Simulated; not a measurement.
Final energies of [Al(tBu)2]+ (C[C](C)(C)[Al+][C](C)(C)C) in kcal/mol relative to the state "singlet", each level at its own relaxed geometry (unnamed code in def2-SVP; open shells unrestricted; singlets unrestricted at PBE, unrestricted at r2SCAN, unrestricted at PBE0). A few starts can't show that the lowest structure is among them.

The multiplicity alone is fixed; the levels may sit in different spatial states of the open shells.

The structure taken as zero, at PBE0/def2-SVP:

```xyz
27

Al     0.0131     0.0073    -0.0052
C     -0.5386     1.6479     0.9384
C     -1.9443     1.4128     1.5099
C      0.4715     1.9155     2.0632
C     -0.5463     2.8005    -0.0758
H     -2.2681     2.3260     2.0413
H     -1.9795     0.5921     2.2448
H     -2.6997     1.2175     0.7314
H      0.5055     1.1088     2.8134
H      1.4943     2.0904     1.6918
H      0.1694     2.8329     2.6000
H      0.4474     3.0010    -0.5085
H     -1.2613     2.6453    -0.9002
H     -0.8578     3.7259     0.4417
C      0.5473    -1.6431    -0.9418
C     -0.4841    -1.9145    -2.0465
C      1.9455    -1.4314    -1.5387
C      0.5584    -2.7825     0.0876
H     -0.2014    -2.8429    -2.5750
H     -0.5207    -1.1180    -2.8073
H     -1.5030    -2.0726    -1.6568
H      1.9775    -0.6207    -2.2845
H      2.7151    -1.2338    -0.7749
H      2.2506    -2.3551    -2.0629
H      1.2890    -2.6249     0.8978
H     -0.4301    -2.9662     0.5395
H      0.8503    -3.7183    -0.4226
```
Charge +1, spin multiplicity 1.

Some of these ends are very flat (a mode under 20 cm⁻¹), so their symmetry is not resolved and earns no star.

| state | ends at PBE0 as | PBE | r2SCAN | PBE0 |
|---|---|---|---|---|
| singlet | bonds of the start, linear (D3d) | 0.0 | 0.0 | 0.0 |
| triplet | bonds of the start, bent, 112° (C2) | 30.5 | 28.1 | 32.1 |
